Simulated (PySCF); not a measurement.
Species: P4Se4 realgar, P4Se4.
Bonds: P1–Se2, P1–P5, P1–Se8, Se2–P3, P3–Se4, P3–P7, Se4–P5, P5–Se6, Se6–P7, P7–Se8.

The closed-shell ground state was solved at several levels (PySCF, density fitting, gas phase). Geometry: PBE0-D3(BJ)/def2-SVP, one conformer, isolated molecule. The calculation is non-relativistic and has no spin–orbit coupling, an omission that weighs most on selenium. The dipole stays under 0.02 D at every level.

```tsv
level	basis functions	HOMO (eV)	LUMO (eV)	gap (eV)
wB97X-D/pcSseg-1	260	-8.21	-0.91	7.30
PBE0/def2-SVPD	260	-6.31	-2.42	3.89
```

Task: Estimate the row for PBE0/pcSseg-1, a basis of 260 functions; the other rows only guide the guess.

Result: HOMO -6.49 eV, LUMO -2.55 eV, gap 3.94 eV.

Task: Over all these levels, which gives the widest orbital gap and which the narrowest?

Result: wB97X-D/pcSseg-1 (range-separated hybrid) has the widest, 7.30 eV, and PBE0/def2-SVPD (global hybrid, 25 % exact exchange) the narrowest, 3.89 eV. Functional and basis both differ between the two, so the spread mixes both effects.

Wall times with 8 atoms in the input: PBE0/pcSseg-1 NMR shielding, 54 s; TDDFT PBE0/def2-SVPD, 54 s; wB97X-D/pcSseg-1 NMR shielding, 64 s. They ran on one thread of AMD EPYC 9R45. Each time covers all that its run computed. The hosts were shared, so the times are rough.
